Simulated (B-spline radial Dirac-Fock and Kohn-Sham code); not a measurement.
## Scattering functions of Ac⁴¹⁺

System: Ac⁴¹⁺, configuration 1s2 2s2 2p6 3s2 3p6 3d10 4s2 4p6 4d10 4f2.

These are calculated numbers from a B-spline atomic structure program; the model is configuration-average Dirac-Fock orbitals. f₀ is the Fourier transform of the spherical electron density, S the Waller-Hartree incoherent function, and s = sin θ/λ.

```
s (Å⁻¹)      f₀       S
      0  48.000   0.000
   0.09  47.819   0.142
   0.12  47.679   0.252
   0.14  47.564   0.342
   0.18  47.282   0.561
   0.22  46.934   0.831
   0.27  46.408   1.234
   0.33  45.652   1.808
   0.41  44.451   2.705
   0.51  42.682   3.993
   0.62  40.469   5.556
   0.77  37.166   7.802
   0.95  33.072  10.494
   1.17  28.337  13.600
   1.44  23.472  17.063
   1.78  19.111  20.932
   2.19  15.897  24.909
    2.7  13.359  28.782
   3.33  10.747  32.253
   4.11   7.995  35.351
   5.07   5.894  38.151
   6.25   4.718  40.643
   7.71   3.878  42.770
```

f₀ starts at the number of electrons, 48, and has fallen to half at s ≈ 1.41 Å⁻¹. The sum of ⟨r²⟩ over the electrons is 3.041 bohr².
